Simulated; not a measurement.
Reactions of C₄H₁₀Si, SMILES `CCC=C[SiH3]`.

Isolated molecules relaxed with PBE0-D4/def2-TZVP; ΔE leaves out vibrations. CCSD(T)/CBS is the MP2 limit (def2-TZVPP, def2-QZVPP) plus CCSD(T) − MP2 in def2-TZVPP, frozen cores. This one scheme is used for every species. Double bonds are as drawn, so ΔE can hold a change between cis and trans. DFT in def2-TZVPP. B3LYP here is the variant with VWN-RPA as its local correlation; programs differ in this. One conformer a species, not always the lowest.

```csv
reaction,CCSD(T)/CBS(def2) (kJ/mol)
`CC/C=C/[SiH3]` + NH₃ → `N/C=C/[SiH3]` + `CC`,8
`CC/C=C/[SiH3]` → `C1CC[SiH2]C1`,-86
`CC/C=C/[SiH3]` + `N[SiH](Cl)Cl` → `[SiH3]N[SiH](Cl)Cl` + `C=CCC`,?
`CC/C=C/[SiH3]` + `CC1BO1` → `CC1([SiH3])BO1` + `C=CCC`,10
`CC/C=C/[SiH3]` + H₂ → `C=CCC` + SiH₄,-17
`CC/C=C/[SiH3]` → `C=CCC` + `[SiH2]`,?
`CC/C=C/[SiH3]` + `F[SiH]1BC1` → `F[SiH]1CB1[SiH3]` + `C=CCC`,-16
`CC/C=C/[SiH3]` + `BN=CO` → `B/N=C\OCC` + `C=C[SiH3]`,59
`CC/C=C/[SiH3]` + `CB(O)F` → `CCOB(C)F` + `C=C[SiH3]`,?
`CC/C=C/[SiH3]` + `CCS` → `CCS[SiH3]` + `C=CCC`,-52
```

Problem. Fill in the missing values. (An estimate is asked.)

Solution. The program gave: `CC/C=C/[SiH3]` + `N[SiH](Cl)Cl` → `[SiH3]N[SiH](Cl)Cl` + `C=CCC`: -51.7 kJ/mol; `CC/C=C/[SiH3]` → `C=CCC` + `[SiH2]`: +238.7 kJ/mol; `CC/C=C/[SiH3]` + `CB(O)F` → `CCOB(C)F` + `C=C[SiH3]`: +55.1 kJ/mol.

Largest T1 diagnostic: 0.015, for `BN=CO`.

Wall times of runs on species here (2 to 15 atoms): PBE0-D4/def2-TZVPP single point (22 runs), 0.05 to 7.5 s each on 2 to 4 threads, plus one NVIDIA H100 GPU for one of the runs; PBE0-D4/def2-TZVP vibrational analysis (16 runs), 0.15 s to 6.6 min each on 2 to 4 threads. They ran on various AMD EPYC, Arm Neoverse and Intel Xeon processors (where recorded). Some hosts and some GPUs were shared with other jobs. The program was a development build.
